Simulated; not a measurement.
Results of a calculation; reference values are marked as such.
Valence configurations of Lr I (all share [Rn]). Code: a radial shooting solver on a logarithmic mesh with Libxc functionals. Model: scalar-relativistic Kohn-Sham, PBE, spin-polarised, spherical densities, finite nucleus; open shells are filled with parallel spins first (spin-orbit coupling, left out, can overturn this in heavy ions); Fermi nuclear charge, rms radius 5.95 fm (estimated from 0.836 A^(1/3) + 0.57 fm). Energies are relative to 5f14 7s2 7p1; eigenvalues in eV for spin up.

valence               E (eV)  moment (Bohr magnetons)    e(5f)   e(6d)   e(7p)   e(7s)
5f14 7s2 7p1           0.000                        1  -14.334       -  -2.120  -6.683
5f14 6d1 7s1 7p1       2.818                        3  -13.355  -2.949  -2.148  -6.758
5f14 6d1 7s2          -0.584                        1  -11.719  -1.498       -  -5.368
5f14 7s1 7p2           3.965                        3  -15.968       -  -2.938  -7.957
5f14 6d1.5 7s1 7p0.5   2.495                        3  -12.173  -2.251  -1.767  -6.168
5f14 7p3               9.050                        3  -17.680       -  -3.549       -
5f13 6d1 7s1 7p2      17.114                        5  -21.419  -5.868  -3.102  -8.766
5f13.5 6d0.5 7p3      15.562                        4  -20.387  -6.210  -3.647       -
5f14 6d2 7p1           6.634                        3  -12.745  -2.698  -2.122       -
5f13.5 6d0.5 7s2 7p1   6.099                        2  -17.141  -3.783  -2.233  -7.143

NIST lists [Rn] 5f14 7s2 7p1 as the ground configuration; this level of theory puts 5f14 6d1 7s2 lower, by 0.584 eV. The energies are those of spherical high-spin densities, not of single terms.

Timing: 10 timed runs behind this took 0.3 to 0.32 s of wall time each (median 0.3 s), on one thread (processor not recorded).
